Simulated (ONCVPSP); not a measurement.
# PBE ONCV dataset for Md, scalar-relativistic all-electron reference.

| Property | Result |
| --- | --- |
| Element | mendelevium |
| Generator | ONCVPSP 4.0.1 |
| Type | optimised norm-conserving Vanderbilt (ONCV) |
| Functional | PBE |
| Relativity | scalar-relativistic |
| Frozen core | [Xe] 4f14 5d10 |
| Valence charge | 23 |
| Reference configuration | 5f13 6s2 6p6 6d0.5 7s1.5 |
| Partial waves | 6s+7s: rc 1.75 bohr, ncon 3, nbas 8, qcut 5.7 1/bohr, 2 projectors; 6p: rc 2.55 bohr, ncon 4, nbas 7, qcut 5.4 1/bohr, 1 projector; 6d: rc 3.95 bohr, ncon 4, nbas 9, qcut 3.7 1/bohr, 2 projectors, debl 3.2 Ha; 5f: rc 1.15 bohr, ncon 4, nbas 9, qcut 17.5 1/bohr, 3 projectors, debl 0.5 Ha |
| Local potential | polynomial inside 1.10 bohr (lpopt 4, dvloc0 0 Ha) |
| Core correction | polynomial model core, fcfact 0.92 |

All-electron outer shells of the reference configuration (PBE, scalar-relativistic, ld1.x):

```json
{"shell": "5d", "level (eV)": "-141.67", "outermost node (bohr)": "0.37", "outermost maximum (bohr)": "0.67"}
{"shell": "6s", "level (eV)": "-62.17", "outermost node (bohr)": "0.65", "outermost maximum (bohr)": "1.12"}
{"shell": "6p", "level (eV)": "-25.42", "outermost node (bohr)": "0.75", "outermost maximum (bohr)": "1.38"}
{"shell": "5f", "level (eV)": "-5.55", "outermost node (bohr)": "0.36", "outermost maximum (bohr)": "0.81"}
{"shell": "7s", "level (eV)": "-4.25", "outermost node (bohr)": "1.47", "outermost maximum (bohr)": "3.15"}
{"shell": "6d", "level (eV)": "-0.55", "outermost node (bohr)": "0.89", "outermost maximum (bohr)": "2.45"}
```

Results:

```
Cutoffs needed             : 96 Ha and 112 Ha (the cutoffs (Ha) at which the residual kinetic energy of the hardest occupied pseudo-wave falls to 1 and 0.1 mHa per electron)
Ghost test                 : no bound ghost flagged; GHOST(+) flagged for p at 4.6 eV, s at 13.0 eV, d at 77.8 eV
Configuration tests        : 2 of 4 tests not solved or not reliable
rms error of d²Exc/dni dnj : 3.02 mHa without and 0.97 mHa with the model core
```

Generation and tests took about 6.1 s on one core of a shared server CPU.
